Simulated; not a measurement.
Gas-phase electronic energies from the program, PBE0-D4/def2-TZVP geometries. CCSD(T)/CBS adds triple-zeta CCSD(T) − MP2 to the extrapolated MP2 energy (def2 sets, frozen cores). DFT in def2-TZVPP. For Ge outer-core shells are correlated without core-valence functions, which leaves a few kJ/mol of doubt a bond. Scalar relativity is left out up to krypton. One conformer a species, not always the lowest.

Reaction (ligand exchange at a Ge–C bond): `[OH][AlH][CH2][GeH3]` + `CSS` → `CS[S][GeH3]` + `[CH3][AlH][OH]`

(1) Is it downhill or uphill in electronic energy at CCSD(T)/CBS, and by how much? (An estimate is asked.)

(2) What do these levels give: revPBE-D4, r2SCANh-D4, ωB97X-V, PBE-QIDH, r2SCANh, MP2/def2-QZVPP? (An estimate is asked.)

(3) What do rigid-rotor, harmonic-oscillator terms from PBE0-D4/def2-TZVP frequencies (298.15 K, 1 bar) make of the CCSD(T)/CBS value? (An estimate is asked.)

Largest T1 diagnostic among the species: 0.012.

Answers

(1) The program gave: Downhill: ΔE = -50.9 kJ/mol.

(2) Computed: revPBE-D4 -58.4, r2SCANh-D4 -55.6, ωB97X-V -52.2, PBE-QIDH -52.8, r2SCANh -55.2, MP2/def2-QZVPP -53.2 kJ/mol.

(3) The program gave: ΔZPE = +3.9 kJ/mol, ΔH = -46.0 kJ/mol, ΔS = 0 J/(mol·K), ΔG = -46.0 kJ/mol. Modes under 50 cm⁻¹ make the entropy rough.

Leaving LDA and LC-ωPBE aside and taking each functional with its dispersion term where it has one, the values, not all of them listed here, spread over 7.5 kJ/mol, from BLYP-D4 to ωB97X-V. The D4 term adds −3.3 kJ/mol with B3LYP and −1.7 kJ/mol with PBE0; it sums over pairs of atoms, weighted by their polarisabilities, and B3LYP, whose exchange is more repulsive, gets the larger term.

B3LYP here is the variant with VWN-RPA as its local correlation; programs differ in this.

Wall-clock times of runs on species here (7 to 11 atoms): BLYP-D4/def2-TZVPP single point (4 runs), 1.6 to 2.6 s each; LC-wPBE/def2-TZVPP single point (3 runs), 2.6 to 3.2 s each; MP2/def2-QZVPP single point (4 runs), 11 to 23 s each; PBE0-D4/def2-TZVP vibrational analysis (4 runs), 57 s to 2.3 min each. They ran on 2 to 4 threads of Arm Neoverse V1 or Arm Neoverse V2 (where recorded). Some hosts were shared, so the times are rough. The program was a development build.
